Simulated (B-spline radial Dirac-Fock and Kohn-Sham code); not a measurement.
Diagram lines of Es⁷⁹⁺

System: Es⁷⁹⁺ in the configuration [Ar] 3d2.

Input of the calculation (task.json; shells as n, l, electrons):

```json
{"items": [{
  "Z": 99,
  "q": 79,
  "cfg": [[1, 0, 2], [2, 0, 2], [2, 1, 6], [3, 0, 2], [3, 1, 6], [3, 2, 2]],
  "A": 252,
  "rrms": 5.8505,
  "do": ["binding"]
}]}
```

Command: `python xray_run.py task.json out`

Method: Dirac-Fock (average of configuration) total-energy differences with a finite nucleus, the Breit interaction including its frequency dependence, and self-energy and vacuum-polarisation corrections. Computed with a radial atomic solver. A line energy is the difference of two single-hole energies; the list is a selection of electric-dipole transitions between resolved j subshells. No correlation.

```csv
line,energy (eV),wavelength (Å)
Kβ1,134225.6,0.092370
Kβ3,132757.7,0.093391
Kα1,118244.8,0.10485
Kα2,112684.8,0.11003
Lβ3,22406.2,0.55335
Lβ4,20938.4,0.59214
Lη,19715.6,0.62886
Lℓ,14155.6,0.87587
```
